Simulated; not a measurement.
`C=C([SiH3])[SiH2][SiH3]` + `O=CO` → `O=CO[SiH2][SiH3]` + `C=C[SiH3]`  (ligand exchange at the Si–C bond)

Computed with an electronic-structure code on PBE0-D4/def2-TZVP structures; ΔE is electronic, products minus reactants. CCSD(T)/CBS adds triple-zeta CCSD(T) − MP2 to the extrapolated MP2 energy (def2 sets, frozen cores). This one scheme is used for every species. Functionals use def2-TZVPP. Each species was taken in one conformer, which may not be the lowest.

```csv
level,ΔE (kJ/mol)
PBE0,-64.4
CCSD/def2-TZVPP,-73.6
HF/CBS(def2),-91.5
CCSD/CBS(def2),-74.7
```

(1) What does CCSD(T)/CBS give? (Best estimate.)

Largest T1 diagnostic among the species: 0.016.

## Answers

(1) Computed: -71.6 kJ/mol. The listed levels differ from it by 7.2, -2.0, -19.9, -3.1 kJ/mol.

The D4 term adds +6.7 kJ/mol with B3LYP and +4.2 kJ/mol with PBE0; it sums over pairs of atoms, weighted by their polarisabilities, and B3LYP, whose exchange is more repulsive, gets the larger term. In def2-TZVPP, CCSD(T) changes the Hartree–Fock value by +19.6 kJ/mol (the triples alone add +3.1 kJ/mol) and MP2 changes it by +21.9 kJ/mol.

B3LYP here is the variant with VWN-RPA as its local correlation; programs differ in this.

CCSD(T)/CBS has its own doubt, a few kJ/mol and more with outer-core shells, so smaller differences from it don't rank the levels.

Wall-clock times of runs on species here (5 to 15 atoms): PBE0-D4/def2-TZVPP single point (4 runs), 1.6 to 3.3 s each on 2 to 4 threads, plus one NVIDIA H100 GPU for one of the runs; PBE0-D4/def2-TZVP vibrational analysis (3 runs), 51 s to 2.7 min each on 2 to 4 threads. They ran on various AMD EPYC and Arm Neoverse processors (where recorded). Some hosts and some GPUs were shared with other jobs. The program was a development build.
